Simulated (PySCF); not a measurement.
Members of one series of related molecules.

All values: B3LYP/def2-SVPD (PySCF) at PBE0-D3(BJ)/def2-SVP geometries, gas phase, one conformer each. Core orbitals are frozen in the response; Δα² is half the sum of the squared differences of the principal polarisabilities. The calculation is non-relativistic, for gallium too.

Problem. Rank by polarisability anisotropy Δα, lowest first.
A. `[O:1]=[CH:2][O:3][c:4]1[cH:5][cH:6][n+:7]([GaH3-:8])[cH:9][cH:10]1` with O1–C2–O3–C4 0°, C2–O3–C4–C5 0°
B. `[CH3:1][O:2][c:3]1[cH:4][cH:5][n+:6]([GaH3-:7])[cH:8][cH:9]1` with C1–O2–C3–C4 180°
C. `[CH3:1][S:2][c:3]1[cH:4][cH:5][n+:6]([GaH3-:7])[cH:8][cH:9]1` with C1–S2–C3–C4 -89°
D. `[CH2:1]=[CH:2][c:3]1[cH:4][cH:5][n+:6]([GaH3-:7])[cH:8][cH:9]1` with C1–C2–C3–C4 0°
E. `FB(F)c1cc[n+]([GaH3-])cc1`
F. `c1c(B(Cl)Cl)cc[n+]([GaH3-])c1`

Solution. E (9.26 Å³), B (9.73 Å³), C (10.39 Å³), A (10.77 Å³), F (13.25 Å³), D (13.79 Å³).

Problem. Rank by HOMO energy, lowest first.
A. `c1c[n+](ccc1B(Cl)Cl)[GaH3-]`
B. `C=Cc1cc[n+]([GaH3-])cc1`
C. `CSc1cc[n+]([GaH3-])cc1`

Solution. A (-7.16 eV), C (-7.03 eV), B (-6.90 eV).

Problem. Rank by HOMO–LUMO gap, lowest first.
A. `COc1cc[n+]([GaH3-])cc1`
B. `FB(F)c1cc[n+]([GaH3-])cc1`
C. `ClB(Cl)c1cc[n+]([GaH3-])cc1`
D. `O=COc1cc[n+]([GaH3-])cc1`
E. `C=Cc1cc[n+]([GaH3-])cc1`

Solution. C (3.61 eV), B (4.00 eV), E (4.19 eV), D (4.53 eV), A (5.10 eV).

All values together:

| SMILES | formula | μ (D) | HOMO (eV) | LUMO (eV) | α (Å³) | Δα (Å³) | electrons | α per electron (Å³) | ΔSCF removal energy (eV) |
| --- | --- | --- | --- | --- | --- | --- | --- | --- | --- |
| COc1cc[n+]([GaH3-])cc1 | C6H10GaNO | 8.18 | -6.80 | -1.70 | 17.71 | 9.73 | 92 | 0.193 | 8.84 |
| O=COc1cc[n+]([GaH3-])cc1 | C6H8GaNO2 | 6.79 | -7.03 | -2.49 | 17.99 | 10.77 | 98 | 0.184 | 9.21 |
| CSc1cc[n+]([GaH3-])cc1 | C6H10GaNS | 6.27 | -7.03 | -2.47 | 20.22 | 10.39 | 100 | 0.202 | 9.22 |
| C=Cc1cc[n+]([GaH3-])cc1 | C7H10GaN | 7.49 | -6.90 | -2.71 | 19.62 | 13.79 | 90 | 0.218 | 8.84 |
| ClB(Cl)c1cc[n+]([GaH3-])cc1 | C5H7BCl2GaN | 5.04 | -7.16 | -3.55 | 21.67 | 13.25 | 114 | 0.190 | 9.39 |
| FB(F)c1cc[n+]([GaH3-])cc1 | C5H7BF2GaN | 4.59 | -7.18 | -3.18 | 16.95 | 9.26 | 98 | 0.173 | 9.47 |

Conformers: `[CH3:1][O:2][c:3]1[cH:4][cH:5][n+:6]([GaH3-:7])[cH:8][cH:9]1` with C1–O2–C3–C4 180°; `[O:1]=[CH:2][O:3][c:4]1[cH:5][cH:6][n+:7]([GaH3-:8])[cH:9][cH:10]1` with O1–C2–O3–C4 0°, C2–O3–C4–C5 0°; `[CH3:1][S:2][c:3]1[cH:4][cH:5][n+:6]([GaH3-:7])[cH:8][cH:9]1` with C1–S2–C3–C4 -89°; `[CH2:1]=[CH:2][c:3]1[cH:4][cH:5][n+:6]([GaH3-:7])[cH:8][cH:9]1` with C1–C2–C3–C4 0°.

Problem. How closely does the mean polarisability follow the number of electrons in this set?

Solution. The correlation coefficient is 0.64; α per electron runs from 0.173 to 0.218 Å³.

Timing: 6 timed runs behind this (TDDFT B3LYP/def2-SVPD; inputs of 17 to 19 atoms) needed 6.3 to 13 min of wall time each (median 7.5 min), on one thread of various Arm Neoverse processors. The hosts were shared with other jobs.
